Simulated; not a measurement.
Consider the formal exchange of groups at a Ge–C bond: `C[CH](Cl)[GeH3]` + `CCO[SiH3]` → `[SiH3][O][GeH3]` + `CCC(C)Cl`.

Isolated molecules relaxed with PBE0-D4/def2-TZVP; ΔE leaves out vibrations. CCSD(T)/CBS adds triple-zeta CCSD(T) − MP2 to the extrapolated MP2 energy (def2 sets, frozen cores). Functionals use def2-TZVPP. B3LYP here is the variant with VWN-RPA as its local correlation; programs differ in this. For Ge outer-core shells are correlated without core-valence functions, which leaves a few kJ/mol of doubt a bond. Scalar relativity is left out up to krypton. Each species was taken in one conformer, which may not be the lowest.

```tsv
level	ΔE (kcal/mol)	difference from CCSD(T)/CBS
PBE-D4	-23.9	2.8
r2SCAN-D4	-26.3	0.4
PBE0-D4	-25.4	1.3
B3LYP-D4	-25.7	1.0
ωB97X-V	-26.5	0.2
ωB97M-V	-26.5	0.2
B2PLYP	-26.8	-0.1
PBE	-23.7	3.0
r2SCAN	-26.2	0.5
PBE0	-25.2	1.5
B3LYP	-25.4	1.3
HF/def2-TZVPP	-29.3	-2.6
MP2/def2-TZVPP	-28.4	-1.7
SCS-MP2/def2-TZVPP	-28.4	-1.7
CCSD/def2-TZVPP	-27.4	-0.7
CCSD(T)/def2-TZVPP	-27.1	-0.4
HF/def2-QZVPP	-29.6	-2.9
MP2/def2-QZVPP	-28.3	-1.6
SCS-MP2/def2-QZVPP	-28.3	-1.6
HF/CBS(def2)	-29.7	-3.0
MP2/CBS(def2)	-28.0	-1.3
CCSD/CBS(def2)	-26.9	-0.2
CCSD(T)/CBS	-26.7	0
```

Largest T1 diagnostic among the species: 0.012.

From PBE to PBE0 (25 % exact exchange), in def2-TZVPP and without D4, ΔE moves by −1.5 kcal/mol. In def2-TZVPP, CCSD(T) changes the Hartree–Fock value by +2.1 kcal/mol (the triples alone add +0.2 kcal/mol) and MP2 changes it by +0.8 kcal/mol.

CCSD(T)/CBS has its own doubt, a few kJ/mol and more with outer-core shells, so smaller differences from it don't rank the levels.

Wall times of runs on species here (9 to 14 atoms): PBE-D4/def2-TZVPP single point (4 runs), 1.7 to 3.3 s each; r2SCAN-D4/def2-TZVPP single point (4 runs), 2.8 to 4.9 s each; PBE0-D4/def2-TZVP relaxation (4 runs), 11 to 25 s each; CCSD(T)/def2-TZVPP single point (4 runs), 26 s to 4.3 min each. They ran on 2 to 4 threads of Arm Neoverse V1 or Arm Neoverse V2 (where recorded). Some hosts were shared, so the times are rough. The program was a development build.
